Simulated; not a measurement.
Reactions of BH6NOSi (`NB[SiH2]O`).

Computed with an electronic-structure code on PBE0-D4/def2-TZVP structures; ΔE is electronic, products minus reactants. CBS: MP2 limit from def2 TZ/QZ plus the TZ coupled-cluster correction, frozen cores. This one scheme is used for every species. Functionals use def2-TZVPP. For Ge, Se outer-core shells are correlated without core-valence functions, which leaves a few kJ/mol of doubt a bond. Scalar relativity is left out up to krypton. One conformer a species, not always the lowest. Close contacts that the SMILES don't draw, and that count in the energies: H···B 1.34 Å in `BB[SiH2]O`.

```csv
reaction,r2SCAN-D4 (kJ/mol),B2PLYP (kJ/mol),CCSD/CBS(def2) (kJ/mol)
`NB[SiH2]O` + `N[SiH](O)O` → `O[SiH2]N[SiH](O)O` + `BN`,-107,-109,-109
`NB[SiH2]O` + `C#[C][Al]([OH])[OH]` → `C#CBN` + `O[SiH2][Al]([OH])[OH]`,-12,-9,-6
`NB[SiH2]O` + `C=C` → `C=C[SiH2]BN` + H₂O,80,86,80
`NB[SiH2]O` → `NBO` + `[SiH2]`,199,174,177
`NB[SiH2]O` + `[OH][GeH2][SeH]` → `NB[SiH2][SeH]` + `[OH][GeH2][OH]`,41,43,41
`NB[SiH2]O` + `CBN[SiH2]C` → `C[SiH2][SiH2]O` + `CBNBN`,-53,-49,-46
`NB[SiH2]O` + `[NH2][AlH2]` → `O[SiH2][NH][AlH2]` + `BN`,-95,-100,-101
`NB[SiH2]O` + `[SiH3]C([SiH3])S` → `NB[SiH2][SiH3]` + `OC([SiH3])S`,164,175,180
`NB[SiH2]O` + CH₄ → `C[SiH2]BN` + H₂O,90,95,87
`NB[SiH2]O` + `BN[SiH3]` → `BB[SiH2]O` + `NN[SiH3]`,422,454,449
```

Q: Give the CCSD(T)/CBS values in the same order. (An estimate is asked.)

A: The calculation gave: -109, -6, 77, 181, 39, -46, -99, 178, 86, 439 kJ/mol.

Largest T1 diagnostic: 0.014, for `[SiH2]`.

Wall-clock times of runs on species here (3 to 15 atoms): PBE0-D4/def2-TZVPP single point (28 runs), 0.2 to 8.5 s each on 2 to 4 threads, plus one NVIDIA H100 GPU for one of the runs; PBE0-D4/def2-TZVP vibrational analysis (22 runs), 0.8 s to 3.6 min each on 2 to 4 threads. They ran on various AMD EPYC, Arm Neoverse and Intel Xeon processors (where recorded). Some hosts and some GPUs were shared, and the program was a development build.
